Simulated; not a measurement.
`O=C[Te][SiH2][AlH2]` + `[OH][AlH2]` → `[AlH2][O][SiH2][AlH2]` + `O=C[TeH]`  (ligand exchange at the Si–Te bond)

Isolated molecules relaxed with PBE0-D4/def2-TZVP; ΔE leaves out vibrations. CCSD(T)/CBS adds triple-zeta CCSD(T) − MP2 to the extrapolated MP2 energy (def2 sets, frozen cores). This one scheme is used for every species. Functionals use def2-TZVPP. def2 core potentials past Kr. For Te outer-core shells are correlated without core-valence functions, which leaves a few kJ/mol of doubt a bond. One conformer a species, not always the lowest. Close contacts that the SMILES don't draw, and that count in the energies: Al···Te 2.86 Å in `O=C[Te][SiH2][AlH2]`.

```json
{"level": "r2SCANh", "ΔE (eV)": "0.00"}
{"level": "SCS-MP2/def2-TZVPP", "ΔE (eV)": "-0.15"}
```

Question: What does CCSD(T)/CBS give? (Estimate.)

Answer: the program gave: 0.00 eV. The listed levels differ from it by 0.00, -0.15 eV.

Question: What do rigid-rotor, harmonic-oscillator terms from PBE0-D4/def2-TZVP frequencies (298.15 K, 1 bar) make of the CCSD(T)/CBS value? (Best estimate.)

Answer: The calculation gave: ΔZPE = -0.08 eV, ΔH = -0.08 eV, ΔS = 34 J/(mol·K), ΔG = -0.18 eV. Modes under 50 cm⁻¹ make the entropy rough.

Largest T1 diagnostic among the species: 0.016.

Leaving LDA and LC-ωPBE aside and taking each functional with its dispersion term where it has one, the values, not all of them listed here, spread over 0.48 eV, from CAM-B3LYP-D4 to PBE-D4. LDA lies +0.10 eV from PBE without D4. From r2SCAN to r2SCAN0 (25 % exact exchange), in def2-TZVPP and without D4, ΔE moves by −0.04 eV. At CCSD(T), def2-SVP lies −0.08 eV from the extrapolated value and def2-TZVPP −0.09 eV.

CCSD(T)/CBS has its own doubt, a few kJ/mol and more with outer-core shells, so smaller differences from it don't rank the levels.

Wall-clock times of runs on species here (5 to 10 atoms): PBE-D4/def2-TZVPP single point (4 runs), 0.7 to 3.6 s each; LC-wPBE/def2-TZVPP single point (4 runs), 0.86 to 3.9 s each; PBE0-D4/def2-TZVPP single point (4 runs), 0.7 to 4.4 s each; B3LYP-D4/def2-TZVPP single point (4 runs), 0.85 to 7 s each; PBE0-D4/def2-TZVP relaxation (4 runs), 2.9 to 71 s each; CCSD(T)/def2-TZVPP single point (4 runs), 2.9 s to 6.9 min each. They ran on 2 to 4 threads of Arm Neoverse V1 or Arm Neoverse V2 (where recorded). Some hosts were shared, and the program was a development build.
